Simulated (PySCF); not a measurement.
## Frontier orbitals and the lowest excitations

Compound: C5H13AlBF2N.
Cartesian coordinates in Å at the PBE0-D3(BJ)/def2-SVP level; atoms count from 1:
```xyz
23
C5H13AlBF2N angstrom
C      1.686    0.573    1.075
N      0.708    0.001    0.144
C      1.269   -0.063   -1.214
Al     0.127   -1.927    0.696
C     -1.700   -1.550   -0.035
C     -1.685   -0.095   -0.525
C     -0.595    0.719    0.206
B     -0.603    2.231   -0.229
F      0.423    2.857   -0.778
F     -1.695    2.944   -0.047
H      1.266    0.576    2.089
H      2.591   -0.051    1.083
H      1.966    1.600    0.785
H      2.187   -0.663   -1.189
H      0.564   -0.564   -1.890
H      1.498    0.941   -1.604
H      1.166   -2.871   -0.084
H      0.263   -1.841    2.298
H     -2.434   -1.657    0.783
H     -2.034   -2.226   -0.837
H     -2.645    0.426   -0.374
H     -1.500   -0.052   -1.612
H     -0.880    0.715    1.276
```

The calculation used TDDFT CAM-B3LYP/def2-SVPD, vertical, gas phase, core orbitals frozen in the response in PySCF.

Frontier orbitals with the atoms that hold most of them (Löwdin shares over 4%, at most four atoms; ? is withheld):

```csv
orbital,ε (eV),atoms
HOMO-3,-10.85,"C6 22%, C5 22%, H19 12%, H22 12%"
HOMO-2,-9.74,"N2 36%, Al4 14%, C7 7%, H17 7%"
HOMO-1,-8.75,?
HOMO,?,"C5 41%, Al4 21%, C6 9%, H18 6%"
LUMO,0.55,?
LUMO+1,0.71,"B8 36%, F9 13%, F10 12%, C7 8%"
LUMO+2,1.25,"Al4 55%, H17 6%, H19 5%, H20 5%"
```

Q: Which atoms hold the HOMO-1, and with what shares?

A: Al4 (bonded to C, N and 2 H) 35%; H18 (bonded to Al) 29%; H17 (bonded to Al) 25%. By element: hydrogen 54% or more, aluminium 35%.

Q: Give the leading atoms of the LUMO.

A: B8 (bonded to C and 2 F) 38%; F9 (bonded to B) 8%; F10 (bonded to B) 7%; Al4 (bonded to C, N and 2 H) 6%. By element: boron 38%, fluorine 15%, aluminium 6%.

Q: What is the HOMO energy, and the HOMO–LUMO gap?

A: ε(HOMO) = -8.34 eV; the gap is 8.89 eV (0.3267 hartree).

Q: The HOMO–LUMO gap is 8.89 eV. Where does the response calculation put the lowest singlet, and from which orbitals?

A: S1 is at 6.24 eV (f = 0.0039), 2.65 eV below the gap, made of HOMO→LUMO (66%), HOMO→LUMO+1 (14%). Without the coupling terms of the response equations the lowest excitation would equal the gap.

Next come S2 at 6.62 eV (f 0.033), HOMO→LUMO+2 (64%), HOMO→LUMO+1 (11%), HOMO→LUMO+3 (10%); S3 at 6.70 eV (f 0.012), HOMO-1→LUMO+2 (32%), HOMO-1→LUMO (25%), HOMO-1→LUMO+3 (22%); S4 at 6.72 eV (f 0.011), HOMO→LUMO+1 (57%), HOMO→LUMO+2 (14%), HOMO→LUMO+4 (13%); S5 at 7.16 eV (f 0.044), HOMO-1→LUMO (37%), HOMO-1→LUMO+2 (35%).

Löwdin shares depend on the basis, the more so with diffuse functions.

Hardware: Arm Neoverse V2, one thread, on a shared host. Cost: 5.6 min (with the writing of density and orbital grids), 1.7 GiB resident at most.

One conformer stands for the species.


